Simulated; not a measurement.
Computed with an electronic-structure code on PBE0-D4/def2-TZVP structures; ΔE is electronic, products minus reactants. CCSD(T)/CBS adds triple-zeta CCSD(T) − MP2 to the extrapolated MP2 energy (def2 sets, frozen cores). Functionals use def2-TZVPP. For Ga outer-core shells are correlated without core-valence functions, which leaves a few kJ/mol of doubt a bond. Scalar relativity is left out up to krypton. One conformer a species, not always the lowest.

Consider the redistribution: `C[B](N)[GaH2]` + `C[S][ZnH]` → `[ZnH][S][GaH2]` + `CB(C)N`.

`C[B](N)[GaH2]`:

Z-matrix (Å, degrees):
```
C
B 1 1.572
H 1 1.096 2 110.7
H 1 1.096 2 114.1 3 122.0
H 1 1.096 2 110.6 3 -116.1
N 2 1.393 1 119.9 3 -122.3
Ga 2 2.118 1 124.1 3 57.8
H 6 1.010 2 122.9 1 0.0
H 6 1.006 2 123.8 1 180.0
H 7 1.581 2 125.4 1 0.6
H 7 1.590 2 120.3 1 -179.4
```

`C[S][ZnH]`:

Cartesian coordinates in Å:
```
C 1.043 0.263 0.378
S 0.123 -1.288 0.103
Zn -1.786 -0.574 -0.641
H 0.569 0.885 1.136
H 1.164 0.832 -0.544
H 2.032 -0.022 0.736
H -3.144 -0.095 -1.169
```

`[ZnH][S][GaH2]`:

Cartesian coordinates in Å:
```
Zn 0.862 1.563 -0.513
S -0.140 0.915 1.300
Ga -0.651 -1.067 0.507
H 1.573 2.042 -1.781
H -0.208 -1.419 -0.959
H -1.436 -2.034 1.447
```

`CB(C)N`:

Z-matrix (Å, degrees):
```
C
B 1 1.578
H 1 1.094 2 114.2
H 1 1.095 2 110.6 3 121.7
H 1 1.095 2 110.6 3 -121.7
C 2 1.578 1 120.8 3 -180.0
N 2 1.398 1 119.6 3 0.0
H 6 1.095 2 110.6 1 -58.6
H 6 1.095 2 110.6 1 58.0
H 6 1.094 2 114.2 1 179.7
H 7 1.006 2 123.1 1 -180.0
H 7 1.006 2 123.1 1 0.1
```

**Question.** Is it downhill or uphill in electronic energy at CCSD(T)/CBS, and by how much? (Best estimate.)

**Answer.** The calculation gave: Downhill: ΔE = -2.15 eV.

**Question.** What do these levels give: LDA (SPW92), BHLYP-D4, PBE, revPBE, PBE0, r2SCANh, r2SCAN0, LC-ωPBE, HF/def2-SVP, SCS-MP2/def2-TZVPP, MP2/def2-QZVPP, SCS-MP2/def2-QZVPP? (Best estimate.)

**Answer.** The calculation gave: LDA (SPW92) -2.12, BHLYP-D4 -2.19, PBE -2.02, revPBE -1.98, PBE0 -2.11, r2SCANh -2.21, r2SCAN0 -2.23, LC-ωPBE -2.12, HF/def2-SVP -2.36, SCS-MP2/def2-TZVPP -2.16, MP2/def2-QZVPP -2.22, SCS-MP2/def2-QZVPP -2.16 eV.

**Question.** What do rigid-rotor, harmonic-oscillator terms from PBE0-D4/def2-TZVP frequencies (298.15 K, 1 bar) make of the CCSD(T)/CBS value? (Estimate.)

**Answer.** The program gave: ΔZPE = +0.02 eV, ΔH = -2.14 eV, ΔS = -16 J/(mol·K), ΔG = -2.10 eV.

Largest T1 diagnostic among the species: 0.015.

At CCSD(T), def2-SVP lies −0.14 eV from the extrapolated value and def2-TZVPP +0.00 eV. Leaving LDA and LC-ωPBE aside and taking each functional with its dispersion term where it has one, the values, not all of them listed here, spread over 0.25 eV, from r2SCAN0-D4 to revPBE-D4. LDA lies −0.09 eV from PBE without D4. From r2SCAN to r2SCAN0 (25 % exact exchange), in def2-TZVPP and without D4, ΔE moves by −0.03 eV.

Wall times of runs on species here (6 to 12 atoms): LC-wPBE/def2-TZVPP single point (3 runs), 1.2 to 5 s each on 2 to 4 threads; PBE0-D4/def2-TZVPP single point (4 runs), 1.5 to 5.5 s each on 2 to 4 threads; PBE-D4/def2-TZVPP single point (4 runs), 1.1 to 5.5 s each on 2 to 4 threads; CCSD(T)/def2-SVP single point (2 runs), 5 to 13 s each on 2 threads; MP2/def2-QZVPP single point (2 runs), 28 to 43 s each on 2 threads; CCSD(T)/def2-TZVPP single point (2 runs), 93 s to 6.2 min each on 2 threads. They ran on various Arm Neoverse and Intel Xeon processors (where recorded). Some hosts were shared, so the times are rough. The program was a development build.
